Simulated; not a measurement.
All-electron atom: At62+ in [Ne] 3s2 3p4 3d5 4p2 (not the ground configuration).

Calculated with a radial shooting solver on a logarithmic mesh with Libxc functionals: Dirac Kohn-Sham, PBE, spin-unpolarised, spherical densities, finite nucleus; open shells fill j = l - 1/2 first; Fermi nuclear charge, rms radius 5.5391 fm.

Energy parts (hartree):
total: -18863.2425
kinetic: 22892.9536
electron-nucleus: -43904.9426
Hartree: 2392.3617
exchange-correlation: -243.6152

Orbitals (lengths in bohr, moments of r in powers of bohr; r(max) is where P^2 peaks):
| orbital | occ. | eigenvalue (hartree) | r(max) | <r^4> | <1/r> | <r^2> | small-component weight |
|---|---|---|---|---|---|---|---|
| 1s1/2 | 2 | -3684.349 | 0.009301 | 2.954e-07 | 107.2 | 0.0003252 | 1.06e-01 |
| 2s1/2 | 2 | -800.3598 | 0.05441 | 0.00004049 | 26.83 | 0.004797 | 2.49e-02 |
| 2p1/2 | 2 | -777.7616 | 0.03952 | 0.00002355 | 26.77 | 0.003349 | 2.50e-02 |
| 2p3/2 | 4 | -681.0624 | 0.04751 | 0.00003929 | 20.93 | 0.004491 | 2.18e-02 |
| 3s1/2 | 2 | -301.7925 | 0.1494 | 0.001218 | 10.34 | 0.02863 | 9.26e-03 |
| 3p1/2 | 2 | -292.5548 | 0.1384 | 0.001019 | 10.25 | 0.02559 | 9.18e-03 |
| 3p3/2 | 2 | -268.1736 | 0.1531 | 0.001431 | 8.693 | 0.03062 | 8.33e-03 |
| 3d3/2 | 4 | -254.6808 | 0.1172 | 0.0008569 | 8.557 | 0.02254 | 8.12e-03 |
| 3d5/2 | 1 | -249.3048 | 0.1211 | 0.0009469 | 8.219 | 0.02386 | 7.90e-03 |
| 4s1/2 | 0 | -154.7254 | 0.3049 | 0.01494 | 5.234 | 0.1040 | 4.54e-03 |
| 4p1/2 | 2 | -150.6729 | 0.2973 | 0.01405 | 5.180 | 0.09996 | 4.48e-03 |
| 4p3/2 | 0 | -141.6007 | 0.3190 | 0.01801 | 4.597 | 0.1136 | 4.18e-03 |
| 4d3/2 | 0 | -135.8568 | 0.2964 | 0.01495 | 4.513 | 0.1016 | 4.05e-03 |
| 4d5/2 | 0 | -133.8055 | 0.3022 | 0.01598 | 4.383 | 0.1052 | 3.98e-03 |

The highest occupied level is 4p1/2 at -4100.0 eV. The configuration is held as typed, so some empty levels lie below it. The density falls to 0.001 e/bohr^3 at r = 0.73 bohr. The electron density at the nucleus is 3.489e+06 e/bohr^3.

Cost: the calculation behind this took 0.11 s on one thread (processor not recorded).
